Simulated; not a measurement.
Reactions of CH$_{5}$ClFNSn, SMILES `C[NH][SnH]([F])[Cl]`.

Computed with an electronic-structure code on PBE0-D4/def2-TZVP structures; ΔE is electronic, products minus reactants. CCSD(T)/CBS is the MP2 limit (def2-TZVPP, def2-QZVPP) plus CCSD(T) − MP2 in def2-TZVPP, frozen cores. This one scheme is used for every species, atoms too. DFT in def2-TZVPP. Open shells (•) are unrestricted, without spin–orbit coupling. Spin–orbit coupling would lower the free atoms: a little for C, Cl, F; strongly for Sn. Elements past krypton have def2 core potentials. Bonds to Sn are less sure, by a few kJ/mol each and by 10 to 20 or more in all where they break to atoms, as the def2 sets lack core-valence functions. Each species was taken in one conformer, which may not be the lowest.

| reaction | B2PLYP (kcal/mol) | PBE0-D4 (kcal/mol) | CCSD/CBS(def2) (kcal/mol) | CCSD(T)/CBS(def2) (kcal/mol) |
| --- | --- | --- | --- | --- |
| `C[NH][SnH]([F])[Cl]` → C• + Cl• + F• + 5 H• + N• + Sn• | 774.0 | 782.2 | 777.6 | 791.7 |
| `C[NH][SnH]([F])[Cl]` + `[OH][SnH2][SH]` → `[F][SnH]([SH])[Cl]` + `C[NH][SnH2][OH]` | 2.6 | 2.7 | 2.9 | 2.8 |
| `C[NH][SnH]([F])[Cl]` + HCl → `C[NH][SnH]([Cl])[Cl]` + H–F | -6.9 | -9.2 | -8.6 | -8.8 |
| `C[NH][SnH]([F])[Cl]` + `CC[N](C)[Al]([Cl])[Cl]` → `CC[N](C)[SnH]([F])[Cl]` + `C[NH][Al]([Cl])[Cl]` | -1.0 | -1.2 | -2.0 | -2.1 |
| `C[NH][SnH]([F])[Cl]` + `CC` → `C[CH2][SnH]([F])[Cl]` + CH₃NH₂ | 3.7 | 2.4 | 3.0 | 3.1 |
| `C[NH][SnH]([F])[Cl]` → `[CH2]` (triplet) + `[NH2][SnH]([F])[Cl]` | 91.7 | 93.4 | 91.5 | 94.2 |
| `C[NH][SnH]([F])[Cl]` + `CCNC` → `CC[N](C)[SnH]([F])[Cl]` + CH₃NH₂ | 0.8 | -0.2 | -0.7 | -1.4 |
| `C[NH][SnH]([F])[Cl]` + H₂S → `[F][SnH]([SH])[Cl]` + CH₃NH₂ | -13.6 | -15.0 | -13.0 | -12.8 |
| `C[NH][SnH]([F])[Cl]` → `[F][Sn][Cl]` + CH₃NH₂ | -14.8 | -10.7 | -9.8 | -8.7 |
| `C[NH][SnH]([F])[Cl]` + CH₃OH → `C[NH][SnH]([F])[O]C` + HCl | 17.1 | 18.6 | 16.9 | 16.4 |

Largest T1 diagnostic: 0.016, for `[F][Sn][Cl]`.

Wall times of runs on species here (2 to 16 atoms): PBE0-D4/def2-TZVPP single point (20 runs), 0.15 to 8.5 s each on 2 to 4 threads, plus one NVIDIA H100 GPU for 3 of the runs; PBE0-D4/def2-TZVP vibrational analysis (16 runs), 1.2 s to 2.6 min each on 2 to 4 threads, plus one NVIDIA H100 GPU for one of the runs. They ran on various AMD EPYC and Arm Neoverse processors (where recorded). Some hosts and some GPUs were shared, so the times are rough. The program was a development build.
